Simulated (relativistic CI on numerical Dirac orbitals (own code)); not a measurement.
Charge states of neptunium

These numbers are calculated, not measured: Dirac-Coulomb-Breit CI, orbitals from a KLI potential per configuration, model QED, valence Slater integrals scaled by 0.9 (own radial code, finite nucleus).

Each species is treated in one configuration, given outside its closed core. Radial values are for the open shell of highest l, unscaled and averaged over j; ζ includes the Breit term. Labels give the leading LS character, summed over repeated terms.

```csv
Ion,Configuration,Its lowest level,LS weight (%),ζ (cm⁻¹),⟨r⟩ (bohr),⟨r²⟩ (bohr²),Next level,E (cm⁻¹)
Np74+,3d,2D_3/2,100,720600,0.125,0.01807,2D_5/2,1.8056e+06
Np75+,3s2 3p6,1S_0,100,,,,,
Np76+,3s2 3p5,2P°_3/2,100,5.806e+06,0.1373,0.02199,2P°_1/2,8.7116e+06
Np77+,3s2 3p4,?,?,?,?,?,?,?
Np78+,3s2 3p3,J = 3/2 (mixed),49,5.909e+06,0.1362,0.02165,4S°_3/2,8.7087e+06
Np79+,3s2 3p2,3P_0,68,5.961e+06,0.1357,0.02148,3P_1,8.8035e+06
Np80+,3s2 3p,2P°_1/2,100,6.013e+06,0.1352,0.02131,2P°_3/2,9.0219e+06
Np81+,3s2,1S_0,100,,,,,
Np82+,3s,2S_1/2,100,,0.1339,0.02061,,
Np83+,2s2 2p6,1S_0,100,,,,,
Np84+,2s2 2p5,2P°_3/2,100,2.221e+07,0.05062,0.003168,2P°_1/2,3.3319e+07
Np85+,2s2 2p4,3P_2,67,2.246e+07,0.05035,0.003134,1S_0,660180
Np86+,2s2 2p3,J = 3/2 (mixed),50,2.272e+07,0.0501,0.003101,4S°_3/2,3.3614e+07
Np87+,2s2 2p2,3P_0,67,2.297e+07,0.04984,0.003068,3P_1,3.3984e+07
Np88+,2s2 2p,2P°_1/2,100,2.323e+07,0.04959,0.003037,2P°_3/2,3.4851e+07
Np89+,2s2,1S_0,100,,,,,
Np90+,2s,2S_1/2,100,,0.05343,0.00344,,
Np91+,1s2,1S_0,100,,,,,
```

Q: Fill in the row of Np77+.

A: Its lowest level 3P_2; LS weight (%) 67; ζ (cm⁻¹) 5.857e+06; ⟨r⟩ (bohr) 0.1368; ⟨r²⟩ (bohr²) 0.02182; Next level 1S_0; E (cm⁻¹) 207920.

Time and hardware: 18 timed runs behind this took 0.02 to 0.04 s of wall time each (median 0.02 s), on one thread (processor not recorded).
